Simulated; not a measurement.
Input (CCSD(T)/def2-SVPD):

Input:
```yaml
crystal:
  periodic: [false, false, false]
  atoms:
    - {symbol: Ca, position_ang: [-0.00000000, -0.00000000, -0.52111138]}
    - {symbol: O, position_ang: [0.00000000, 0.00000000, 1.30277845]}
basis:
  gaussian:
    orbitals: def2-SVPD
magnetization: {spin_polarized: false}
correlation: {method: ccsd_t, electrons: outside_noble_gas}
output: {forces: true}
```

Output:

```
Functional definition: HF
integrals: 0.02 GiB planned
530 factors; integrals over basis functions are off by at most 4.9e-4 eV
mean field: 0.10 GiB planned
mean field evaluation 1: about -20436.6528 eV, gradient 6.6e1 eV
mean field evaluation 2: about -20436.6792 eV, gradient 6.6e1 eV
mean field evaluation 4: about -20444.5811 eV, gradient 2.7e1 eV
mean field evaluation 8: about -20446.6559 eV, gradient 1.2e-1 eV
mean field evaluation 16: about -20436.6528 eV, gradient 6.6e1 eV
mean field evaluation 32: about -20441.2168 eV, gradient 3.1e1 eV
mean field evaluation 64: about -20435.1305 eV, gradient 1.7e-1 eV
mean field evaluation 96: about -20434.8818 eV, gradient 4.9e0 eV
mean field evaluation 128: about -20435.3973 eV, gradient 5.7e-2 eV
mean field -20446.65904906 eV, -751.4008608095 hartree, gradient 2.9e-6 eV, S^2 0.000000; 0 other end points of the search recorded, 0 dependent functions left out
10 core orbitals not correlated
reference -20446.65904906 eV, -751.4008608095 hartree; 4, 4 occupied and 36, 36 virtual orbitals, 530 factors
densities: 0.09 GiB planned
second order -7.08584908 eV of doubles, -0.00000000 eV of singles
coupled cluster: 0.08 GiB planned
cycle   1  -6.11570988 eV  change    9.7e-1 eV  update   1.9e-1
cycle   2  -6.53716188 eV  change   -4.2e-1 eV  update   1.4e-1
cycle   3  -6.60969313 eV  change   -7.3e-2 eV  update   4.8e-2
cycle   4  -6.64535313 eV  change   -3.6e-2 eV  update   2.8e-2
cycle   5  -6.63466446 eV  change    1.1e-2 eV  update   1.6e-2
cycle   6  -6.63205097 eV  change    2.6e-3 eV  update   1.0e-2
cycle   7  -6.63921592 eV  change   -7.2e-3 eV  update   7.1e-3
cycle   8  -6.63900202 eV  change    2.1e-4 eV  update   3.3e-3
cycle   9  -6.63667697 eV  change    2.3e-3 eV  update   1.9e-3
cycle  10  -6.63756974 eV  change   -8.9e-4 eV  update   9.8e-4
cycle  11  -6.63840507 eV  change   -8.4e-4 eV  update   5.7e-4
cycle  12  -6.63814330 eV  change    2.6e-4 eV  update   2.9e-4
cycle  13  -6.63796072 eV  change    1.8e-4 eV  update   1.5e-4
cycle  14  -6.63809192 eV  change   -1.3e-4 eV  update   4.9e-5
cycle  15  -6.63804416 eV  change    4.8e-5 eV  update   2.7e-5
cycle  16  -6.63802131 eV  change    2.3e-5 eV  update   9.2e-6
cycle  17  -6.63801817 eV  change    3.1e-6 eV  update   4.6e-6
cycle  18  -6.63801779 eV  change    3.8e-7 eV  update   2.5e-6
perturbative correction -0.35424690 eV, -0.0130183333 hartree
the calculation of the forces begins
Total energy: -20453.65131374 eV, -751.6578217973 hartree
Atom 0 at    -0.000000    -0.000000    -0.521111 Å, force    -0.000000     0.000000    -2.116061 eV/Å
Atom 1 at     0.000000     0.000000     1.302778 Å, force     0.000000    -0.000000     2.116061 eV/Å
Dipole moment:    -0.000000     0.000000    -1.994705 e Å
```
